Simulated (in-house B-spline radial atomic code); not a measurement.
Ionisation energies along the 85-electron series, configuration [Xe] 4f14 5d10 5f5 6s2, as differences of self-consistent energies. NIST's values go from ground level to ground level; the uncertainty of those that are theory runs from under 0.1 % in few-electron ions to several per cent in heavy many-electron ones. Computed with an all-electron radial atomic-structure program (B-spline basis): non-relativistic Hartree-Fock, average of the configuration, point nuclei.

For ions that NIST doesn't list, the configuration is carried over from the isoelectronic series.

This level leaves out relativity, spin-orbit splitting included, which matters for heavy ions.

```csv
ion,configuration after,ionisation energy (eV),IE/(q+1)² (eV),tabulated value (eV),computed minus tabulated (eV)
Fm15+,[Xe] 4f14 5d10 5f4 6s2,291.1,1.137,300,-8.9
Md16+,[Xe] 4f14 5d10 5f4 6s2,322.8,1.1169,334,-11.2
No17+,[Xe] 4f14 5d10 5f4 6s2,?,?,?,?
Lr18+,[Xe] 4f14 5d10 5f4 6s2,389.9,1.0801,403,-13.1
Rf19+,[Xe] 4f14 5d10 5f4 6s2,?,?,-,-
Db20+,[Xe] 4f14 5d10 5f4 6s2,462.0,1.0475,-,-
Sg21+,[Xe] 4f14 5d10 5f4 6s2,499.8,1.0326,-,-
Bh22+,[Xe] 4f14 5d10 5f4 6s2,?,?,-,-
Hs23+,[Xe] 4f14 5d10 5f4 6s2,579.0,1.0053,-,-
Mt24+,[Xe] 4f14 5d10 5f4 6s2,620.5,0.99273,-,-
Ds25+,[Xe] 4f14 5d10 5f4 6s2,663.0,0.98083,-,-
```

Task: Fill in the row of No17+.

Result: ionisation energy (eV): 355.7; IE/(q+1)² (eV): 1.0979; tabulated value (eV): 367; computed minus tabulated (eV): -11.3.

Task: Fill in the row of Rf19+.

Result: ionisation energy (eV): 425.3; IE/(q+1)² (eV): 1.0633.

Task: Fill in the row of Bh22+.

Result: ionisation energy (eV): 538.8; IE/(q+1)² (eV): 1.0186.

Cost: 22 timed runs behind this took 0.08 to 0.17 s of wall time each (median 0.13 s), on one thread (processor not recorded).
